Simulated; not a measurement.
The numbers below are computed, except where a source is named.
Q: The mean radii <r> (bohr) of the occupied orbitals of an atom or ion are listed with their occupations. Code: a radial shooting solver on a logarithmic mesh with Libxc functionals. Model: Dirac Kohn-Sham, LB94 model potential, spin-unpolarised, spherical densities, finite nucleus; Fermi nuclear charge, rms radius of each element as measured or else 0.836 A^(1/3) + 0.57 fm.

orbital  occ.      <r>
1s1/2       2  0.01105
2s1/2       2  0.04540
2p1/2       2  0.03582
2p3/2       4  0.04802
3s1/2       2   0.1193
3p1/2       2   0.1109
3p3/2       4   0.1326
3d3/2       4   0.1134
3d5/2       6   0.1195
4s1/2       2   0.2569
4p1/2       2   0.2528
4p3/2       4   0.2933
4d3/2       4   0.2857
4d5/2       6   0.2968
4f5/2       6   0.2771
4f7/2       8   0.2824
5s1/2       2   0.5120
5p1/2       2   0.5230
5p3/2       4   0.6040
5d3/2       4   0.6444
5d5/2       6   0.6690
6s1/2       2    1.023
6p1/2       2    1.082
5f5/2       6   0.7827
5f7/2       2   0.7969
6p3/2       4    1.241

Name the element and its charge. Open shells, if any, fill j = l - 1/2 first.

A: Z = 105, dubnium, charge +11: Db11+ in [Rn] 5f8. The 1s radius gives Z: for a bare nucleus <r> = (2 gamma + 1)/(2Z) with gamma = sqrt(1 - (Z/c)^2), 0.01088 bohr for Z = 105, and screening makes it slightly larger (0.01105 here). The occupations add up to 94, and the charge is Z minus that.

Run time: the run behind this took 0.24 s of wall time on one thread (processor not recorded).
